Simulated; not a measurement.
Reactions of `CCNCO`.

Program: an electronic-structure code. Geometries: PBE0-D4/def2-TZVP. ΔE: electronic, gas phase. CCSD(T)/CBS is the MP2 limit (def2-TZVPP, def2-QZVPP) plus CCSD(T) − MP2 in def2-TZVPP, frozen cores. This one scheme is used for every species. Functionals use def2-TZVPP. Triplets are unrestricted, without spin–orbit coupling. For Ge outer-core shells are correlated without core-valence functions, which leaves a few kJ/mol of doubt a bond. Scalar relativity is left out up to krypton. Each species was taken in one conformer, which may not be the lowest.

```tsv
reaction	HF/CBS(def2) (kcal/mol)	r2SCAN-D4 (kcal/mol)	CCSD/CBS(def2) (kcal/mol)	MP2/CBS(def2) (kcal/mol)
`CCNCO` → `CN(C)CO`	5.7	4.9	5.4	4.9
`CCNCO` + `N=CF` → `OC/N=C\F` + `CCN`	-0.2	-0.4	0.2	0.2
`CCNCO` + H₂O → `OCNCO` + CH₄	-0.3	-1.0	2.2	2.9
`CCNCO` → `CCOCN`	-2.0	-1.0	0.0	0.5
`CCNCO` → `CC(O)CN`	-6.0	-8.0	-8.3	-9.0
`CCNCO` + `[CH3][Al]([NH2])[Cl]` → `C[NH][Al]([CH3])[Cl]` + `CNCO`	10.3	11.4	11.8	12.4
`CCNCO` → `CCC(N)O`	-9.3	-10.5	-10.8	-11.5
`CCNCO` + H₂ → ethylmethylamine + H₂O	-22.5	-18.7	-21.8	-21.4
`CCNCO` + `[NH2][GeH2][F]` → `C[NH][GeH2][F]` + `CNCO`	9.4	10.9	10.7	11.3
`CCNCO` → `[CH2]` (triplet) + `CNCO`	69.5	99.7	102.5	108.3
```

(1) Give the CCSD(T)/CBS values in the same order. (An estimate is asked.)

Largest T1 diagnostic: 0.013, for `N=CF`.

Answers

(1) Computed: 5.1, 0.2, 2.0, 0.1, -8.5, 11.8, -10.9, -20.9, 10.8, 105.3 kcal/mol.

Wall-clock times of runs on species here (2 to 14 atoms): PBE0-D4/def2-TZVPP single point (19 runs), 0.05 to 4.7 s each on 2 to 4 threads; CCSD(T)/def2-TZVPP single point (19 runs), 0.1 s to 5 min each on 2 to 4 threads, plus one NVIDIA H100 GPU for one of the runs. They ran on various AMD EPYC, Arm Neoverse and Intel Xeon processors (where recorded). Some hosts and some GPUs were shared, so the times are rough. The program was a development build.
